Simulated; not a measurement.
Gas-phase electronic energies from the program, PBE0-D4/def2-TZVP geometries. CCSD(T)/CBS is the MP2 limit (def2-TZVPP, def2-QZVPP) plus CCSD(T) − MP2 in def2-TZVPP, frozen cores. This one scheme is used for every species. Functionals use def2-TZVPP. B3LYP here is the variant with VWN-RPA as its local correlation; programs differ in this. HSE06 is defined as in plane-wave codes. For Se outer-core shells are correlated without core-valence functions, which leaves a few kJ/mol of doubt a bond. Scalar relativity is left out up to krypton. One conformer a species, not always the lowest.

Consider the cleavage of the B–Al bond: `C[B](F)[AlH2]` + `C[SeH]` → `C[Se]B(C)F` + `[AlH3]`.

```json
{"level": "B3LYP-D4", "ΔE (kJ/mol)": "-110.6"}
{"level": "HSE06-D4", "ΔE (kJ/mol)": "-109.2"}
{"level": "HSE06", "ΔE (kJ/mol)": "-105.4"}
{"level": "HF/def2-SVP", "ΔE (kJ/mol)": "-110.3"}
{"level": "MP2/def2-SVP", "ΔE (kJ/mol)": "-126.9"}
{"level": "SCS-MP2/def2-TZVPP", "ΔE (kJ/mol)": "-119.1"}
{"level": "MP2/def2-QZVPP", "ΔE (kJ/mol)": "-125.6"}
{"level": "MP2/CBS(def2)", "ΔE (kJ/mol)": "-126.0"}
```

Question: What does CCSD(T)/CBS give? (Best estimate.)

Answer: The calculation gave: -114.4 kJ/mol. The listed levels differ from it by 3.8, 5.2, 9.0, 4.1, -12.5, -4.7, -11.2, -11.6 kJ/mol.

Question: What do rigid-rotor, harmonic-oscillator terms from PBE0-D4/def2-TZVP frequencies (298.15 K, 1 bar) make of the CCSD(T)/CBS value? (Estimate.)

Answer: The calculation gave: ΔZPE = -0.3 kJ/mol, ΔH = -114.9 kJ/mol, ΔS = -35 J/(mol·K), ΔG = -104.3 kJ/mol. Modes under 50 cm⁻¹ make the entropy rough.

Largest T1 diagnostic among the species: 0.013.

The D4 term adds −7.3 kJ/mol with B3LYP and −4.0 kJ/mol with PBE0; it sums over pairs of atoms, weighted by their polarisabilities, and B3LYP, whose exchange is more repulsive, gets the larger term. In def2-TZVPP, CCSD(T) changes the Hartree–Fock value by −7.5 kJ/mol (the triples alone add −2.5 kJ/mol) and MP2 changes it by −19.0 kJ/mol.

CCSD(T)/CBS has its own doubt, a few kJ/mol and more with outer-core shells, so smaller differences from it don't rank the levels.

Wall times of runs on species here (4 to 11 atoms): CCSD(T)/def2-SVP single point (4 runs), 0.15 to 19 s each; B3LYP-D4/def2-TZVPP single point (4 runs), 0.5 to 9 s each; HSE06-D4/def2-TZVPP single point (2 runs), 0.4 to 6.5 s each; MP2/def2-QZVPP single point (3 runs), 9.5 to 51 s each; PBE0-D4/def2-TZVP relaxation (4 runs), 1.1 s to 2.2 min each; PBE0-D4/def2-TZVP vibrational analysis (4 runs), 6 s to 5.4 min each. They ran on 2 to 4 threads of Arm Neoverse V1 (where recorded). Some hosts were shared, and the program was a development build.
